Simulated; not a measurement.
Task: Species: Th4+. Configuration: [Rn] (the NIST ground configuration). Calculated with a radial shooting solver on a logarithmic mesh with Libxc functionals: scalar-relativistic Kohn-Sham, PBE, spin-polarised, spherical densities, finite nucleus; Fermi nuclear charge, rms radius 5.7848 fm. Some entries of the table are withheld. Estimate them.

| orbital | occ. | eigenvalue (eV) | <r^2> (bohr^2) |
|---|---|---|---|
| 1s | 2 | -109943.7 | 0.0002786 |
| 2s | 2 | -20417.43 | 0.004174 |
| 2p | 6 | -17104.51 | 0.003689 |
| 3s | 2 | -5142.828 | 0.02673 |
| 3p | 6 | (1) | 0.02843 |
| 3d | 10 | -3383.891 | 0.02364 |
| 4s | 2 | -1318.071 | (2) |
| 4p | 6 | -1015.232 | 0.1442 |
| 4d | 10 | -700.2111 | 0.1581 |
| 4f | 14 | -362.9513 | 0.1609 |
| 5s | 2 | -316.2069 | 0.5434 |
| 5p | 6 | -223.8617 | 0.6902 |
| 5d | 10 | -124.0874 | (3) |
| 6s | 2 | (4) | 2.560 |
| 6p | 6 | -55.0541 | 3.647 |
| 5f | 0 | (5) | (6) |
| 7s | 0 | -29.2081 | 10.99 |

Result: 
(1) 3p eigenvalue (eV): -4217.217
(2) 4s <r^2> (bohr^2): 0.1242
(3) 5d <r^2> (bohr^2): 0.9760
(4) 6s eigenvalue (eV): -78.3430
(5) 5f eigenvalue (eV): -36.0516
(6) 5f <r^2> (bohr^2): 2.518

Time and hardware: the calculation behind this took 0.31 s of wall time on one thread (processor not recorded).
